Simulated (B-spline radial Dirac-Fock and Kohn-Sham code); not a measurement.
## What relativity does to the binding energies of Fm⁶⁰⁺

System: the Fm⁶⁰⁺ ion, configuration [Kr] 4d4.

Both columns are ΔSCF binding energies of the configuration average from an atomic code on a B-spline grid: non-relativistic Hartree-Fock with a point nucleus, and Dirac-Fock with a finite nucleus and the Coulomb interaction alone, averaged over the two j levels with weights 2j+1.

```
shell  Hartree-Fock (eV)  Dirac-Fock (eV)  shift (eV)  shift (%)
   1s           123561.7         146425.1   +22863.47     +18.50
   2s            24768.4          31228.3    +6459.95     +26.08
   2p            24112.3          26391.2    +2278.94      +9.45
   3s             8854.9          10623.5    +1768.61     +19.97
   3p             8541.1           9253.8     +712.68      +8.34
   3d             7969.7           7983.2      +13.49      +0.17
   4s             4312.3           4937.4     +625.14     +14.50
   4p             4156.8           4423.8     +266.99      +6.42
   4d             3904.0           3935.7      +31.69      +0.81
```

Relativity binds 1s, 2s, 2p, 3s, 3p, 3d, 4s, 4p, 4d more strongly, among those listed most of all 2s in relative terms.

Values without a named source are computed, but for edge energies of neutral atoms, which are taken from tables.
